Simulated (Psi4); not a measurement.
Here is a job for Psi4.
```
memory 2 GB

molecule {
0 2
  C    -0.00961888    0.08558394   -1.20792711
  Si    0.00693370    0.02337297    0.68442733
  H    -0.03432110   -0.91899655   -1.62856536
  H    -0.87992760    0.61839322   -1.58117006
  H     0.87474746    0.58217174   -1.59770913
  H    -1.21559465   -0.53605201    1.24797082
  H     1.21573735   -0.58624162    1.22505378
}

set basis sto-3g
set reference uhf

energy('scf')
print_variables()
```

Predict the nuclear repulsion energy from HF/STO-3G in Psi4.

55.6337 Eh

Estimate the <S^2> that HF/STO-3G returns for this input.

0.753

Estimate the total energy that HF/STO-3G returns for this input.

-325.8675 Eh

Give the dipole moment at the level HF/STO-3G.

0.47 D

Give the number of basis functions at the level HF/STO-3G.

19

These values belong to the state on which the SCF converged, which isn't shown to be the lowest.
